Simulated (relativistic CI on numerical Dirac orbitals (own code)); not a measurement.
## Inner-shell lines of Ra53+

Computed by Dirac-Coulomb-Breit CI, KLI orbitals optimised for each configuration, model QED, valence Slater integrals scaled by 0.9 (own radial code, finite nucleus).

Configuration list (outside the closed core 2s2 2p6 3s2 3p6 3d10): 1s²4s²4p⁵, 1s4s²4p⁶, 1s4s²4p⁵5p, 1s²4s4p⁶, 1s4s4p⁶5p. Levels of other configurations are missing.

The table holds the strongest lines. The upper levels have an inner-shell vacancy. Auger decay, open to those above the ionisation limit, is not computed, and radiative decays to configurations outside the model are missing too. Absolute energies can be off by a few tenths of a per cent, and at this charge the scaling can make term splittings too narrow, so close lines can change order. LS names give the leading component, which can be well under half, for lower levels too. Brackets number the levels in order of energy.

```
   λ (Å)                  Upper                 Lower   A (s⁻¹)  gA (s⁻¹)
0.119975     1s4s²4p⁶ ²S1/2 [4]  1s²4s²4p⁵ ²P°1/2 [2]  2.01e+15  4.03e+15
0.119698     1s4s²4p⁶ ²S1/2 [4]  1s²4s²4p⁵ ²P°3/2 [1]  4.30e+15  8.61e+15
0.118326   1s4s²4p⁵5p ²D5/2 [5]  1s²4s²4p⁵ ²P°3/2 [1]  5.83e+14  3.50e+15
0.118326   1s4s²4p⁵5p ⁴P3/2 [6]  1s²4s²4p⁵ ²P°3/2 [1]  3.57e+14  1.43e+15
0.118323  1s4s4p⁶5p ⁴P°3/2 [23]    1s²4s4p⁶ ²S1/2 [3]  5.75e+14  2.30e+15
0.118322   1s4s²4p⁵5p ²P1/2 [7]  1s²4s²4p⁵ ²P°3/2 [1]  6.22e+14  1.24e+15
0.118313  1s4s²4p⁵5p ²D3/2 [16]  1s²4s²4p⁵ ²P°1/2 [2]  5.79e+14  2.32e+15
0.118307  1s4s4p⁶5p ²P°1/2 [25]    1s²4s4p⁶ ²S1/2 [3]  3.94e+14  7.88e+14
0.118301  1s4s²4p⁵5p ⁴P1/2 [18]  1s²4s²4p⁵ ²P°1/2 [2]  5.45e+14  1.09e+15
0.118201  1s4s²4p⁵5p ²P3/2 [10]  1s²4s²4p⁵ ²P°3/2 [1]  5.24e+14  2.10e+15
0.118198  1s4s²4p⁵5p ²P1/2 [11]  1s²4s²4p⁵ ²P°3/2 [1]  9.01e+14  1.80e+15
0.118198  1s4s²4p⁵5p ⁴P5/2 [12]  1s²4s²4p⁵ ²P°3/2 [1]  7.67e+14  4.60e+15
0.118196  1s4s²4p⁵5p ²D5/2 [13]  1s²4s²4p⁵ ²P°3/2 [1]  5.33e+14  3.20e+15
0.118196  1s4s4p⁶5p ²P°3/2 [27]    1s²4s4p⁶ ²S1/2 [3]  8.54e+14  3.42e+15
0.118194  1s4s4p⁶5p ²P°1/2 [28]    1s²4s4p⁶ ²S1/2 [3]  1.30e+15  2.59e+15
0.118193  1s4s²4p⁵5p ²P3/2 [14]  1s²4s²4p⁵ ²P°3/2 [1]  8.05e+14  3.22e+15
0.118187  1s4s²4p⁵5p ²P3/2 [20]  1s²4s²4p⁵ ²P°1/2 [2]  5.23e+14  2.09e+15
0.118186  1s4s²4p⁵5p ²P1/2 [21]  1s²4s²4p⁵ ²P°1/2 [2]  1.31e+15  2.61e+15
0.118182  1s4s4p⁶5p ²P°3/2 [29]    1s²4s4p⁶ ²S1/2 [3]  4.58e+14  1.83e+15
 0.11818  1s4s²4p⁵5p ²D3/2 [22]  1s²4s²4p⁵ ²P°1/2 [2]  7.81e+14  3.12e+15
```

Timing: the run behind this took 0.31 s of wall time on one thread (processor not recorded).
